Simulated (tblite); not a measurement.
Compound: C6H12FGeN.
SMILES with atom numbers: `[CH3:1]/[C:2](=[CH:3]\[F:4])[Ge@@H:5]1[CH2:6][C@@H:7]([CH3:8])[NH:9]1` (hydrogens: H10, H11, H12 on C1; H13 on C3; H14 on Ge5; H15, H16 on C6; H17 on C7; H18, H19, H20 on C8; H21 on N9)

Computed with GFN2-xTB (tblite), gas phase: L-BFGS steps from a force-field or distance-geometry start until the largest atomic force falls under 0.01 eV/Å.

Step 71: E = -775.2792 eV
```
atom  x, y, z in Å  |  force x, y, z in eV/Å
C1      3.2934   -0.8160    0.0874   -0.005   0.015   0.002
C2      2.0746    0.0408    0.2057   -0.040   0.020  -0.006
C3      2.1159    1.3214    0.5286    0.002   0.020  -0.003
F4      3.2588    1.9804    0.8069    0.012  -0.011  -0.019
Ge5     0.2642   -0.6691   -0.1359   -0.009  -0.037   0.033
C6     -1.0675    0.2972   -1.2678   -0.030   0.006   0.014
C7     -1.9067    0.5219    0.0044    0.014  -0.001  -0.011
C8     -3.2019   -0.2752   -0.0089    0.020   0.001   0.021
N9     -0.9487    0.0700    1.0199    0.024  -0.005  -0.093
H10     3.9510   -0.4285   -0.6891    0.029  -0.003  -0.014
H11     3.8475   -0.8174    1.0243    0.017  -0.008   0.009
H12     3.0192   -1.8385   -0.1636   -0.013  -0.017   0.005
H13     1.2474    1.9593    0.6043    0.021   0.026   0.051
H14     0.3967   -2.2026   -0.2406   -0.020   0.023  -0.012
H15    -1.5951   -0.2791   -2.0228    0.003   0.012  -0.007
H16    -0.7124    1.2214   -1.7168    0.017  -0.009   0.027
H17    -2.1467    1.5805    0.1719   -0.001  -0.019  -0.034
H18    -3.8515    0.0818   -0.8048   -0.028  -0.008   0.025
H19    -3.7179   -0.1699    0.9439   -0.029   0.008  -0.022
H20    -2.9858   -1.3300   -0.1715    0.020  -0.020  -0.013
H21    -1.3435   -0.2316    1.8966   -0.003   0.009   0.047
```

Step 72: E = -775.2799 eV
```
atom  x, y, z in Å  |  force x, y, z in eV/Å
C1      3.2882   -0.8185    0.0857    0.013   0.015   0.004
C2      2.0710    0.0403    0.2100   -0.008   0.023  -0.021
C3      2.1174    1.3213    0.5314   -0.002   0.009   0.014
F4      3.2626    1.9769    0.8082    0.023  -0.017  -0.023
Ge5     0.2615   -0.6659   -0.1330   -0.011  -0.016   0.012
C6     -1.0679    0.3006   -1.2690   -0.003  -0.011   0.010
C7     -1.9079    0.5257    0.0018    0.013   0.004  -0.006
C8     -3.1975   -0.2813   -0.0077    0.027  -0.004   0.003
N9     -0.9463    0.0876    1.0215   -0.015  -0.041  -0.075
H10     3.9455   -0.4297   -0.6904    0.015  -0.008  -0.027
H11     3.8475   -0.8211    1.0194    0.007  -0.013   0.024
H12     3.0137   -1.8415   -0.1655   -0.014   0.006   0.006
H13     1.2522    1.9625    0.6138    0.006   0.021   0.043
H14     0.3892   -2.1990   -0.2432   -0.021   0.018  -0.001
H15    -1.5932   -0.2773   -2.0246    0.001   0.027  -0.006
H16    -0.7098    1.2246   -1.7166    0.007  -0.018   0.026
H17    -2.1537    1.5837    0.1639   -0.012  -0.022  -0.031
H18    -3.8500    0.0665   -0.8066   -0.010  -0.016   0.052
H19    -3.7128   -0.1744    0.9450   -0.039   0.006  -0.024
H20    -2.9736   -1.3363   -0.1648    0.017   0.009  -0.009
H21    -1.3450   -0.2278    1.8926    0.005   0.028   0.031
```

**Question.** Estimate the geometry and energy of step 73. (The exact step hangs on the optimiser's Hessian estimate; all steps are aligned on step 72, rigid shifts and turns removed.)

**Answer.** E = -775.2804 eV, largest force 0.072 eV/Å
```
atom  x, y, z in Å  |  force x, y, z in eV/Å
C1      3.2868   -0.8177    0.0864    0.021   0.010   0.001
C2      2.0692    0.0410    0.2125    0.013   0.018  -0.024
C3      2.1179    1.3226    0.5315   -0.001   0.004   0.020
F4      3.2652    1.9758    0.8051    0.025  -0.016  -0.023
Ge5     0.2611   -0.6671   -0.1314   -0.007   0.000  -0.012
C6     -1.0676    0.2998   -1.2687    0.015  -0.021   0.002
C7     -1.9080    0.5246    0.0013    0.004  -0.001  -0.010
C8     -3.1976   -0.2811   -0.0076    0.008  -0.006   0.004
N9     -0.9476    0.0853    1.0203    0.010  -0.034  -0.063
H10     3.9438   -0.4281   -0.6900    0.004  -0.013  -0.024
H11     3.8486   -0.8212    1.0189   -0.005  -0.010   0.023
H12     3.0124   -1.8411   -0.1650   -0.012   0.020   0.007
H13     1.2549    1.9663    0.6161    0.001   0.016   0.039
H14     0.3892   -2.1986   -0.2464   -0.018   0.006   0.003
H15    -1.5909   -0.2790   -2.0248   -0.005   0.028  -0.008
H16    -0.7089    1.2237   -1.7159    0.004  -0.017   0.024
H17    -2.1532    1.5819    0.1631   -0.016   0.003  -0.025
H18    -3.8509    0.0675   -0.8050   -0.015  -0.013   0.035
H19    -3.7133   -0.1732    0.9449   -0.033   0.002  -0.018
H20    -2.9751   -1.3360   -0.1652    0.018   0.000  -0.008
H21    -1.3448   -0.2285    1.8918   -0.013   0.022   0.058
```

The energy changes by -0.0005 eV. The first-order estimate −F·Δx gives -0.0007 eV and the mean of the old and new forces, exact on a quadratic surface, -0.0005 eV. The step makes an angle of 69° with the force vector and moves no atom by more than 0.005 Å.

What follows is the cost of the whole relaxation. Time: 1.1 s of wall time. Hardware: an Arm Neoverse V1 with one thread, on a shared host.
